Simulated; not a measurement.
Ionisation ladder of francium, from Fr66+ to Fr86+. Each ion is in the ground configuration listed by NIST, and IE = E(next ion) - E(this ion), with E = 0 for the bare nucleus. Calculated with a radial shooting solver on a logarithmic mesh with Libxc functionals: scalar-relativistic Kohn-Sham, BLYP, spin-polarised, spherical densities, finite nucleus; open shells are filled with parallel spins first (spin-orbit coupling, left out, can overturn this in heavy ions); Fermi nuclear charge, rms radius 5.6951 fm.

species  configuration  IE, Delta-SCF (eV)  -e(HOMO) (eV)     HOMO  <r> HOMO (bohr)  IE, NIST (eV)    kind  error (eV)
Fr66+         [Ar] 3d3              7598.6         7519.2    3d up            0.137           7670  theory       -71.4
Fr67+         [Ar] 3d2              7765.5         7685.9    3d up            0.136           7850  theory       -84.5
Fr68+         [Ar] 3d1              7932.9         7853.1    3d up            0.136           8020  theory       -87.1
Fr69+             [Ar]              8714.2         8646.0       3p            0.152           8500  theory      +214.2
Fr70+     [Ne] 3s2 3p5              8861.7         8793.9  3p down            0.151           8640  theory      +221.7
Fr71+     [Ne] 3s2 3p4              9007.0         8940.2  3p down            0.150           8800  theory      +207.0
Fr72+     [Ne] 3s2 3p3              9198.3         9127.6    3p up            0.150           8950  theory      +248.3
Fr73+     [Ne] 3s2 3p2              9349.0         9278.7    3p up            0.149           9890  theory      -541.0
Fr74+     [Ne] 3s2 3p1              9497.1         9428.2    3p up            0.148          10070  theory      -572.9
Fr75+         [Ne] 3s2             10455.3        10391.6       3s            0.148          10420  theory       +35.3
Fr76+         [Ne] 3s1             10621.4        10556.1    3s up            0.148          10590  theory       +31.4
Fr77+             [Ne]               23156          22967       2p           0.0561          22330  theory      +825.9
Fr78+     [He] 2s2 2p5               23557          23369  2p down           0.0559          22730  theory      +827.1
Fr79+     [He] 2s2 2p4               23951          23767  2p down           0.0556          23170  theory      +781.0
Fr80+     [He] 2s2 2p3               24482          24285    2p up           0.0552          23570  theory      +911.9
Fr81+     [He] 2s2 2p2               24894          24698    2p up           0.0549          27060  theory     -2166.2
Fr82+     [He] 2s2 2p1               25298          25106    2p up           0.0547          27590  theory     -2292.3
Fr83+         [He] 2s2               28345          28190       2s           0.0600          28260  theory       +84.6
Fr84+         [He] 2s1               28763          28604    2s up           0.0598        28683.4  theory       +79.3
Fr85+             [He]              114315         113669       1s           0.0147       113821.9  theory      +493.2
Fr86+              1s1              116086         115434    1s up           0.0146         115858  theory      +228.8

Reference values: NIST Atomic Spectra Database (exp. = measured, semi-emp. = semi-empirical, theory = theoretical value adopted there). Errors are taken from the NIST values before rounding. The ionisation energy per charge of the ion left behind rises most, in proportion, at Fr85+ ([He]), from 338.38 to 1329.2 eV. Open shells are spherical and high-spin; term and fine-structure splittings are not resolved. Spin-orbit splitting is averaged out at the scalar-relativistic level.

Time and hardware: 21 timed runs behind this needed 0.04 to 0.14 s of wall time each (median 0.09 s), on one thread (processor not recorded).
